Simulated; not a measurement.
Species: Ac+. Configuration: [Rn] 7s2.

Calculated with a radial shooting solver on a logarithmic mesh with Libxc functionals: scalar-relativistic Kohn-Sham, exchange-only LDA, spin-polarised, spherical densities, point nucleus.

Energy parts (eV):
| part | energy |
|---|---|
| total | -698823.11 |
| kinetic | 812002.87 |
| electron-nucleus | -1760783.88 |
| Hartree | 261446.26 |
| exchange | -11488.36 |

Orbitals (lengths in bohr, moments of r in powers of bohr; r(max) is where P^2 peaks):
orbital  occ.  eigenvalue (eV)       <r^4>    r(max)
1s          2        -107048.0   2.330e-07  0.008610
2s          2        -19766.96  0.00003244   0.05079
2p          6        -16598.66  0.00002867   0.04304
3s          2        -4932.686    0.001150    0.1436
3p          6        -4045.972    0.001342    0.1455
3d         10        -3238.095    0.001032    0.1187
4s          2        -1228.684     0.02376    0.3204
4p          6        -938.7666     0.03265    0.3411
4d         10        -634.1970     0.04170    0.3447
4f         14        -306.2794     0.05195    0.3016
5s          2        -268.3121      0.4566    0.6733
5p          6        -180.5816      0.7605    0.7484
5d         10         -85.7183       1.696    0.8577
6s          2         -46.5049       11.60     1.459
6p          6         -25.8564       28.07     1.745
7s          2          -8.5292       453.9     3.555

The highest occupied level is 7s at -8.529 eV. Summed over all electrons, <r^2> = 88.70 bohr^2, which gives a Langevin (diamagnetic) susceptibility term of -70.3 x 10^-6 cm^3/mol. The density falls to 0.001 e/bohr^3 at r = 5.16 bohr. For comparison, the ionisation energy in NIST's Atomic Spectra Database is 11.75 eV (semi-empirical). In exact Kohn-Sham theory the highest level is minus the ionisation energy, but local and semilocal functionals leave it too shallow, through self-interaction and a potential that decays too fast; potentials with the right tail come closer.

Beside tabulated values, note that scalar-relativistic runs lack spin-orbit coupling.

Cost: the calculation behind this needed 0.35 s of wall time on one thread (processor not recorded).
